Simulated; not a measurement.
Reactions of C₂H₇FSi₂ (`C=C[SiH2][SiH2]F`).

Program: an electronic-structure code. Geometries: PBE0-D4/def2-TZVP. ΔE: electronic, gas phase. CBS: MP2 limit from def2 TZ/QZ plus the TZ coupled-cluster correction, frozen cores. This one scheme is used for every species. Functionals use def2-TZVPP. For Ge outer-core shells are correlated without core-valence functions, which leaves a few kJ/mol of doubt a bond. Scalar relativity is left out up to krypton. One conformer a species, not always the lowest.

```csv
reaction,ωB97M-V (kJ/mol),B2PLYP (kJ/mol)
`C=C[SiH2][SiH2]F` + H₂O → `C=C[SiH2][SiH2]O` + H–F,43,44
`C=C[SiH2][SiH2]F` + `N[SiH](Cl)Cl` → `C=C[SiH2]N[SiH](Cl)Cl` + `F[SiH3]`,-74,-67
`C=C[SiH2][SiH2]F` + `C=N` → `C=N[SiH2]F` + `C=C[SiH3]`,-66,-67
`C=C[SiH2][SiH2]F` + `O[SiH3]` → `C=C[SiH2]O[SiH3]` + `F[SiH3]`,-122,-123
`C=C[SiH2][SiH2]F` + `[OH][GeH3]` → `F[SiH2][O][GeH3]` + `C=C[SiH3]`,-143,-144
`C=C[SiH2][SiH2]F` + H₂S → `C=C[SiH2][SiH2]S` + H–F,63,71
`C=C[SiH2][SiH2]F` + `S[SiH](Cl)Cl` → `C=C[SiH2]S[SiH](Cl)Cl` + `F[SiH3]`,-85,-76
`C=C[SiH2][SiH2]F` + `N[Si](N)(O)F` → `F[SiH2][SiH2]F` + `C=C[Si](N)(N)O`,43,43
`C=C[SiH2][SiH2]F` + `BO[SiH2]S` → `C=C[SiH2][SiH2]S` + `BO[SiH2]F`,-23,-21
`C=C[SiH2][SiH2]F` + CH₄ → `C[SiH2][SiH2]F` + `C=C`,7,8
```

(1) Give the CCSD(T)/CBS values in the same order. (Best estimate.)

Largest T1 diagnostic: 0.013, for `C=N[SiH2]F`.

Results:

(1) The calculation gave: 42, -72, -61, -121, -141, 58, -83, 43, -25, 8 kJ/mol.

Wall-clock times of runs on species here (2 to 14 atoms): PBE0-D4/def2-TZVPP single point (26 runs), 0.15 to 5.5 s each on 2 to 4 threads, plus one NVIDIA H100 GPU for 3 of the runs; PBE0-D4/def2-TZVP vibrational analysis (20 runs), 0.8 s to 3.6 min each on 2 to 4 threads. They ran on various AMD EPYC, Arm Neoverse and Intel Xeon processors (where recorded). Some hosts and some GPUs were shared, and the program was a development build.
